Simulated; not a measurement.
The numbers below are computed, except where a source is named.
Rg, configuration [Rn] 5f14 6d10 6f1 (a chosen configuration; the ground configuration is not known). Level of theory: Dirac Kohn-Sham, PBEsol, spin-unpolarised, spherical densities, point nucleus; open shells are shared between the two j in proportion to 2j + 1 (a radial shooting solver on a logarithmic mesh with Libxc functionals).

Radial electron density D(r) = 4 pi r^2 rho(r):

```
   r/bohr * D(r) (the largest magnitude, 225, reaches the edge; | marks zero)
 0.001141 |                   *
 0.001371 |                       *
 0.001648 |                           *
 0.001981 |                               *
   0.0024 |                                    *
 0.002885 |                                        *
 0.003468 |                                           *
 0.004168 |                                              *
 0.005011 |                                                *
 0.006023 |                                                *
 0.007298 |                                               *
 0.008772 |                                            *
  0.01054 |                                          *
  0.01267 |                                        *
  0.01523 |                                        *
  0.01831 |                                           *
  0.02219 |                                                *
  0.02667 |                                                     *
  0.03206 |                                                      *
  0.03853 |                                                   *
  0.04632 |                                               *
  0.05612 |                                            *
  0.06746 |                                                *
  0.08109 |                                                      *
  0.09747 |                                                      *
   0.1172 |                                               *
   0.1408 |                                       *
   0.1706 |                                      *
   0.2051 |                                          *
   0.2465 |                                       *
   0.2963 |                            *
   0.3562 |                   *
   0.4282 |                 *
   0.5188 |                 *
   0.6236 |              *
   0.7496 |          *
    0.901 |       *
    1.083 |     *
    1.312 |   *
    1.577 |  *
    1.896 | *
    2.279 |*
     2.74 *
    3.293 *
     3.99 *
    4.796 *
    5.765 *
    6.929 *
    8.329 *
    10.01 *
    12.13 *
    14.58 *
    17.53 *
    21.07 *
    25.32 *
    30.44 *
    36.88 *
```

D(r) has 6 maxima, at r = 0.00560, 0.0310, 0.0900, 0.213, 0.494, 16.8 bohr, and minima at 0.0136, 0.0548, 0.156, 0.421, 6.60 bohr, inside which lie 2.25, 10.55, 30.39, 63.58, 110.01 electrons.

Timing: the calculation behind this took 0.4 s of wall time on one thread (processor not recorded).
